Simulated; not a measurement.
AlCl2(NCO) (AlCNCl₂O). Total charge 0; singlet. Geometry PBE-D4/def2-SVP, basis def2-TZVP.

```csv
atom,x (Å),y (Å),z (Å)
Al1,0.034,1.135,-0.040
Cl2,-1.706,2.214,-0.467
Cl3,1.835,2.137,0.312
N4,-0.018,-0.627,0.023
C5,-0.055,-1.840,0.065
O6,-0.091,-3.018,0.107
```

```json
{"run": "A", "HOMO (eV)": "-8.49", "LUMO (eV)": "-1.61"}
{"run": "B", "HOMO (eV)": "-9.04", "LUMO (eV)": "-1.41"}
{"run": "C", "HOMO (eV)": "-7.54", "LUMO (eV)": "-2.06"}
{"run": "D", "HOMO (eV)": "-7.96", "LUMO (eV)": "-1.87"}
{"run": "E", "HOMO (eV)": "-7.85", "LUMO (eV)": "-2.51"}
{"run": "F", "HOMO (eV)": "-7.62", "LUMO (eV)": "-2.19"}
```

The runs used LDA (SPW92), PBE, PBE0, r2SCAN, r2SCANh, revPBE. Estimate which is which.

A r2SCANh (10 % exact exchange); B PBE0 (25 % exact exchange); C revPBE (0 % exact exchange); D r2SCAN (0 % exact exchange); E LDA (SPW92) (0 % exact exchange); F PBE (0 % exact exchange). Exact exchange lowers occupied and raises empty levels; among semilocal functionals meta-GGAs tend to open the gap a little, and such runs are hard to tell apart. The gap grows from 5.34 eV (LDA (SPW92)) to 7.64 eV (PBE0).

Cost: 6 timed runs behind this (inputs of 6 atoms) took 1.8 to 7 s of wall time each (median 4.5 s), on 4 threads of Intel Xeon at 2.5 GHz. For example: PBE-D4/def2-TZVP single point, 2.8 s. The hosts were shared, so the times are rough. The program was a development build.
